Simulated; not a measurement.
Reactions of `OPN[SiH3]`.

Gas-phase electronic energies from the program, PBE0-D4/def2-TZVP geometries. CBS: MP2 limit from def2 TZ/QZ plus the TZ coupled-cluster correction, frozen cores. This one scheme is used for every species. DFT in def2-TZVPP. B3LYP here is the variant with VWN-RPA as its local correlation; programs differ in this. def2 core potentials past Kr. For In, Mg, Sb, Se outer-core shells are correlated without core-valence functions, which leaves a few kJ/mol of doubt a bond. Scalar relativity is left out up to krypton. One conformer a species, not always the lowest.

```csv
reaction,B3LYP-D4 (kcal/mol),B2PLYP (kcal/mol),CCSD(T)/CBS(def2) (kcal/mol)
`OPN[SiH3]` + `C[CH](S)[SbH2]` → `O[PH][SbH2]` + `CC(S)N[SiH3]`,4.2,6.0,7.4
`OPN[SiH3]` + `CC[SiH2][SeH]` → `OP[SiH2][SeH]` + `CCN[SiH3]`,19.2,20.3,20.8
`OPN[SiH3]` + H₂ → `[SiH3]NP` + H₂O,2.2,1.8,1.3
`OPN[SiH3]` + `[AlH2][O][SiH2]S` → `[SiH3]NPS` + `O[SiH2][O][AlH2]`,-11.4,-10.9,-10.9
`OPN[SiH3]` + `[NH2][MgH]` → `[SiH3]NP` + `[NH2][Mg][OH]`,-20.7,-21.9,-22.6
`OPN[SiH3]` + H₂S → `[SiH3]NPS` + H₂O,-1.0,0.6,-1.4
`OPN[SiH3]` + `BC[SiH2]CC` → `CC[SiH2]PO` + `BCN[SiH3]`,26.5,28.0,28.6
`OPN[SiH3]` → `N[SiH2]OP`,-21.3,-21.6,-21.2
`OPN[SiH3]` + `C[BH][InH2]` → `O[PH][InH2]` + `CBN[SiH3]`,-38.7,-38.1,-37.2
`OPN[SiH3]` + `[InH3]` → `O[PH][InH2]` + `N[SiH3]`,-2.2,-2.3,-2.5
```

Largest T1 diagnostic: 0.015, for `O[PH][InH2]`.

Wall times of runs on species here (2 to 16 atoms): PBE0-D4/def2-TZVPP single point (25 runs), 0.05 to 13 s each; CCSD(T)/def2-TZVPP single point (25 runs), 0.1 s to 21 min each. They ran on 2 to 4 threads of various AMD EPYC, Arm Neoverse and Intel Xeon processors (where recorded). Some hosts were shared, so the times are rough. The program was a development build.
